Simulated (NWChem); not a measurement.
Molecule: GaH₅O₂; SMILES of its parts O.[OH][GaH2]

```xyz
8

Ga     0.2742     0.5041    -0.0001
H      0.7511     1.0466    -1.4008
H      0.8250     0.8213     1.4424
O     -1.5078    -0.1068     0.0678
H     -2.0280     0.1126    -0.7261
O      0.4763    -1.6513    -0.0775
H     -0.5325    -1.5323    -0.0289
H      0.7347    -2.0104     0.7939
```
Atoms are numbered in this order, from 1.

Program: NWChem. Pople sets run with spherical d functions. Medium grid unless said otherwise, to which SCAN and Minnesota functionals are sensitive. All runs use the structure optimised with PBE-D3(BJ)/def2-SVP. B3LYP is NWChem's, with the RPA form of VWN correlation. Total energies of different functionals are on different scales.

| level | energy (Ha) | highest occupied level (eV) | orbital gap (eV) | dipole (D) |
|---|---|---|---|---|
| B3LYP/6-31G* | -2078.0886 | -7.59 | 7.36 | 1.27 |
| PBE/6-31G* | -2077.5762 | -6.28 | 5.56 | 1.36 |
| PW6B95/6-31G* | -2079.1538 | -7.97 | 7.96 | 1.24 |
| MN15-L/6-31G* | -2077.8814 | -6.95 | 6.50 | 1.39 |
| N12/6-31G* | -2078.9224 | -6.19 | 5.54 | 1.28 |
| revPBE/6-31G* | -2077.8437 | -6.24 | 5.59 | 1.37 |
| B97-D/6-31G* | -2078.9013 | -6.33 | 5.70 | 1.34 |
| M05-2X/6-31G* | -2077.9428 | -9.31 | 10.14 | 1.26 |
